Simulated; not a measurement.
Fm, configuration [Rn] 5f11.5 6d0.5 7s2 (fractional occupations, a model configuration).

Method: scalar-relativistic Kohn-Sham, PBEsol, spin-unpolarised, spherical densities, point nucleus; computed with a radial shooting solver on a logarithmic mesh with Libxc functionals.

Energy parts (eV):
part                       energy
total                  -944928.51
kinetic                1161228.92
electron-nucleus      -2438504.14
Hartree                 347116.81
exchange-correlation    -14770.10

Orbitals (lengths in bohr, moments of r in powers of bohr; <r^-3> diverges for s and p1/2; r(max) is where P^2 peaks):
[
 {"orbital": "1s", "occ.": "2", "eigenvalue (eV)": "-142951.8", "<r^-3>": "-", "<1/r>": "145.0", "r(max)": "0.006889"},
 {"orbital": "2s", "occ.": "2", "eigenvalue (eV)": "-27623.38", "<r^-3>": "-", "<1/r>": "34.16", "r(max)": "0.04215"},
 {"orbital": "2p", "occ.": "6", "eigenvalue (eV)": "-22143.62", "<r^-3>": "68410", "<1/r>": "26.91", "r(max)": "0.03708"},
 {"orbital": "3s", "occ.": "2", "eigenvalue (eV)": "-7155.370", "<r^-3>": "-", "<1/r>": "12.45", "r(max)": "0.1202"},
 {"orbital": "3p", "occ.": "6", "eigenvalue (eV)": "-5665.174", "<r^-3>": "17160", "<1/r>": "10.45", "r(max)": "0.1253"},
 {"orbital": "3d", "occ.": "10", "eigenvalue (eV)": "-4548.825", "<r^-3>": "1750", "<1/r>": "9.592", "r(max)": "0.1029"},
 {"orbital": "4s", "occ.": "2", "eigenvalue (eV)": "-1909.088", "<r^-3>": "-", "<1/r>": "5.454", "r(max)": "0.2666"},
 {"orbital": "4p", "occ.": "6", "eigenvalue (eV)": "-1424.835", "<r^-3>": "4714", "<1/r>": "4.665", "r(max)": "0.2896"},
 {"orbital": "4d", "occ.": "10", "eigenvalue (eV)": "-999.6390", "<r^-3>": "445.3", "<1/r>": "4.207", "r(max)": "0.2920"},
 {"orbital": "4f", "occ.": "14", "eigenvalue (eV)": "-569.4985", "<r^-3>": "102.7", "<1/r>": "3.869", "r(max)": "0.2496"},
 {"orbital": "5s", "occ.": "2", "eigenvalue (eV)": "-440.3199", "<r^-3>": "-", "<1/r>": "2.525", "r(max)": "0.5421"},
 {"orbital": "5p", "occ.": "6", "eigenvalue (eV)": "-285.0076", "<r^-3>": "1221", "<1/r>": "2.138", "r(max)": "0.6082"},
 {"orbital": "5d", "occ.": "10", "eigenvalue (eV)": "-139.3351", "<r^-3>": "96.85", "<1/r>": "1.796", "r(max)": "0.6779"},
 {"orbital": "6s", "occ.": "2", "eigenvalue (eV)": "-62.3774", "<r^-3>": "-", "<1/r>": "1.068", "r(max)": "1.135"},
 {"orbital": "6p", "occ.": "6", "eigenvalue (eV)": "-26.7114", "<r^-3>": "180.6", "<1/r>": "0.8121", "r(max)": "1.389"},
 {"orbital": "5f", "occ.": "11.5", "eigenvalue (eV)": "-7.4335", "<r^-3>": "11.61", "<1/r>": "1.225", "r(max)": "0.8226"},
 {"orbital": "7s", "occ.": "2", "eigenvalue (eV)": "-4.5625", "<r^-3>": "-", "<1/r>": "0.3371", "r(max)": "3.105"},
 {"orbital": "6d", "occ.": "0.5", "eigenvalue (eV)": "-1.1122", "<r^-3>": "3.392", "<1/r>": "0.3820", "r(max)": "2.260"}
]

The highest occupied level is 6d at -1.112 eV. Summed over all electrons, <r^2> = 90.75 bohr^2, which gives a Langevin (diamagnetic) susceptibility term of -71.9 x 10^-6 cm^3/mol. The density falls to 0.001 e/bohr^3 at r = 5.06 bohr.

The calculation behind this took 0.23 s of wall time on one thread (processor not recorded).
